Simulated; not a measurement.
Final energies of iminoborane in kcal/mol relative to the state "singlet", each level at its own relaxed geometry (unnamed code in def2-TZVP; correlated levels with the program's default frozen cores; open shells unrestricted; singlets unrestricted at r2SCANh, unrestricted at CAM-B3LYP, restricted at MP2, restricted at CCSD(T)). Saddle points were followed down their imaginary modes. Multiplicity 5 is not shown (unconverged, doubtful, dissociated or too high). A few starts can't show that the lowest structure is among them.

The multiplicity alone is fixed; the levels may sit in different spatial states of the open shells.

CCSD(T) started from a stationary point reached with r2SCANh/def2-TZVP; MP2 started from a stationary point reached with r2SCANh/def2-TZVP, and so inherits that basin.

The structure taken as zero, at frozen-core CCSD(T)/def2-TZVP:

```xyz
4

B      0.5762     0.0146     0.0181
N     -0.6652    -0.0169    -0.0209
H      1.7477     0.0443     0.0548
H     -1.6587    -0.0420    -0.0520
```
Charge 0, spin multiplicity 1.

| state | ends at CCSD(T) as | r2SCANh | CAM-B3LYP | MP2 | CCSD(T) |
|---|---|---|---|---|---|
| singlet | bonds of the start (C∞v) | 0.0 | 0.0 | 0.0 | 0.0 |
| triplet | bonds of the start (Cs) | 87.3 | 95.3 | 104.0 | 96.9 |
